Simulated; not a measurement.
Reaction (ligand exchange at the Sn–C bond): `[NH2][SnH2][CH2][SiH3]` + `C#CO` → `C#C[O][SnH2][NH2]` + `C[SiH3]`

Gas-phase electronic energies from the program, PBE0-D4/def2-TZVP geometries. CCSD(T)/CBS adds triple-zeta CCSD(T) − MP2 to the extrapolated MP2 energy (def2 sets, frozen cores). This one scheme is used for every species. DFT in def2-TZVPP. B3LYP here is the variant with VWN-RPA as its local correlation; programs differ in this. Elements past krypton have def2 core potentials. For Sn outer-core shells are correlated without core-valence functions, which leaves a few kJ/mol of doubt a bond. One conformer a species, not always the lowest.

(1) Is it downhill or uphill in electronic energy at CCSD(T)/CBS, and by how much? (An estimate is asked.)

(2) What do these levels give: B3LYP-D4, B2PLYP, PBE0, B3LYP, MP2/def2-TZVPP, SCS-MP2/def2-TZVPP, CCSD/def2-TZVPP, MP2/def2-QZVPP, SCS-MP2/def2-QZVPP, HF/CBS(def2), MP2/CBS(def2), CCSD/CBS(def2)? (Estimate.)

Largest T1 diagnostic among the species: 0.014.

Answers

(1) Computed: Downhill: ΔE = -17.1 kcal/mol.

(2) The calculation gave: B3LYP-D4 -19.3, B2PLYP -19.7, PBE0 -17.6, B3LYP -20.5, MP2/def2-TZVPP -17.0, SCS-MP2/def2-TZVPP -18.0, CCSD/def2-TZVPP -16.9, MP2/def2-QZVPP -17.4, SCS-MP2/def2-QZVPP -18.3, HF/CBS(def2) -21.6, MP2/CBS(def2) -17.3, CCSD/CBS(def2) -17.2 kcal/mol.

From PBE to PBE0 (25 % exact exchange), in def2-TZVPP and without D4, ΔE moves by +0.9 kcal/mol. The D4 term adds +1.2 kcal/mol with B3LYP and +0.7 kcal/mol with PBE0; it sums over pairs of atoms, weighted by their polarisabilities, and B3LYP, whose exchange is more repulsive, gets the larger term.

Wall times of runs on species here (5 to 13 atoms): PBE0-D4/def2-TZVPP single point (4 runs), 0.45 to 4.2 s each; B3LYP-D4/def2-TZVPP single point (4 runs), 0.65 to 7 s each; PBE0-D4/def2-TZVP vibrational analysis (2 runs), 10 to 18 s each; CCSD(T)/def2-QZVPP single point, 33 s; PBE0-D4/def2-TZVP relaxation (4 runs), 2.9 s to 3.1 min each; CCSD(T)/def2-TZVPP single point (4 runs), 2.7 s to 6 min each. They ran on 4 threads of Arm Neoverse V1 or Arm Neoverse V2. The hosts were shared with other jobs. The program was a development build.
